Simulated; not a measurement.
Species: the californium ion Cf59+. Configuration: [Kr] 4d3.

Calculated with a radial shooting solver on a logarithmic mesh with Libxc functionals: Dirac Kohn-Sham, LB94 model potential, spin-unpolarised, spherical densities, finite nucleus; open shells fill j = l - 1/2 first; Fermi nuclear charge, rms radius 5.84 fm (estimated from 0.836 A^(1/3) + 0.57 fm).

Energy parts (hartree):
part                   energy
kinetic            39260.9654
electron-nucleus  -74665.4836
Hartree             5506.7366
(The LB94 potential has no energy functional, so no total or exchange-correlation energy is given.)

Orbitals (lengths in bohr, moments of r in powers of bohr; <r^-3> diverges for s and p1/2; r(max) is where P^2 peaks):
orbital  occ.  eigenvalue (hartree)  <1/r>  <r^-3>    r(max)      <r>  small-component weight
1s1/2       2             -5104.832  137.9       -  0.007207  0.01239                1.48e-01
2s1/2       2             -1078.661  35.45       -   0.04391  0.05104                3.54e-02
2p1/2       2             -1048.825  35.53       -   0.03067  0.04087                3.57e-02
2p3/2       4             -853.7189  24.59   44880   0.04044  0.05194                2.93e-02
3s1/2       2             -366.5540  12.94       -    0.1239   0.1320                1.25e-02
3p1/2       2             -352.8708  12.88       -    0.1140   0.1233                1.25e-02
3p3/2       4             -305.9795  9.992   11830    0.1327   0.1421                1.07e-02
3d3/2       4             -284.6929  9.872    2120    0.1013   0.1219                1.05e-02
3d5/2       6             -275.4419  9.331    1570    0.1063   0.1273                1.01e-02
4s1/2       2             -171.9451  6.089       -    0.2634   0.2666                5.53e-03
4p1/2       2             -165.7984  6.026       -    0.2572   0.2611                5.48e-03
4p3/2       4             -150.1710  5.002    4097    0.2873   0.2894                4.84e-03
4d3/2       3             -140.7946  4.894   742.4    0.2697   0.2756                4.69e-03
4d5/2       0             -137.6798  4.699   539.0    0.2776   0.2831                4.55e-03
5s1/2       0             -99.98969  3.492       -    0.4699   0.4538                3.06e-03
5p1/2       0             -96.99887  3.452       -    0.4686   0.4522                3.02e-03
5p3/2       0             -89.96471  3.002    1896    0.5093   0.4882                2.77e-03

The highest occupied level is 4d3/2 at -3831.2 eV. Summed over all electrons, <r^2> = 1.334 bohr^2, which gives a Langevin (diamagnetic) susceptibility term of -1.06 x 10^-6 cm^3/mol. The electron density at the nucleus is 1.029e+07 e/bohr^3. For comparison, the ionisation energy in NIST's Atomic Spectra Database is 3828 eV (theoretical). In exact Kohn-Sham theory the highest level is minus the ionisation energy, but local and semilocal functionals leave it too shallow, through self-interaction and a potential that decays too fast; potentials with the right tail come closer. The density falls to 0.001 e/bohr^3 at r = 0.77 bohr.

Beside tabulated values, note that spin-unpolarised runs miss the spin-polarisation part of the exchange energy of open shells.

Cost: the run behind this took 0.13 s of wall time on one thread (processor not recorded).
